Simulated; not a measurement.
Reaction (silylene formation by 1,1-elimination): `BCS[SiH](F)Cl` → `F[Si]Cl` + `BCS`

Isolated molecules relaxed with PBE0-D4/def2-TZVP; ΔE leaves out vibrations. CCSD(T)/CBS adds triple-zeta CCSD(T) − MP2 to the extrapolated MP2 energy (def2 sets, frozen cores). This one scheme is used for every species. Functionals use def2-TZVPP. B3LYP here is the variant with VWN-RPA as its local correlation; programs differ in this. HSE06 is defined as in plane-wave codes. Each species was taken in one conformer, which may not be the lowest. Close contacts that the SMILES don't draw, and that count in the energies: S···B 2.11 Å in `BCS[SiH](F)Cl`.

```tsv
level	ΔE (kJ/mol)	difference from CCSD(T)/CBS
LDA (SPW92)	275.2	35.5
PBE-D4	242.3	2.6
B97M-V	237.8	-1.9
PBE0-D4	253.2	13.5
PBE	226.2	-13.5
B3LYP	194.4	-45.3
HSE06	239.4	-0.3
BHLYP	209.1	-30.6
CCSD(T)/def2-SVP	220.7	-19.0
MP2/def2-QZVPP	263.0	23.3
CCSD(T)/CBS	239.7	0
```

Largest T1 diagnostic among the species: 0.014.

The D4 term adds +26.2 kJ/mol with B3LYP and +14.1 kJ/mol with PBE0; it sums over pairs of atoms, weighted by their polarisabilities, and B3LYP, whose exchange is more repulsive, gets the larger term. At CCSD(T), def2-SVP lies −19.0 kJ/mol from the extrapolated value and def2-TZVPP −6.7 kJ/mol. Leaving LDA and LC-ωPBE aside and taking each functional with its dispersion term where it has one, the values, not all of them listed here, spread over 54.4 kJ/mol, from BLYP-D4 to r2SCAN0-D4. LDA lies +49.0 kJ/mol from PBE without D4.

CCSD(T)/CBS has its own doubt, a few kJ/mol and more with outer-core shells, so smaller differences from it don't rank the levels.

Wall-clock times of runs on species here (3 to 11 atoms): CCSD(T)/def2-SVP single point (3 runs), 0.51 to 9.5 s each; PBE0-D4/def2-TZVPP single point (3 runs), 0.86 to 6 s each; B97M-V/def2-TZVPP single point (3 runs), 2.1 to 16 s each; PBE0-D4/def2-TZVP vibrational analysis (3 runs), 9.5 s to 4.2 min each. They ran on 2 to 4 threads of AMD EPYC 7R13 or Arm Neoverse V1. The hosts were shared, so the times are rough. The program was a development build.
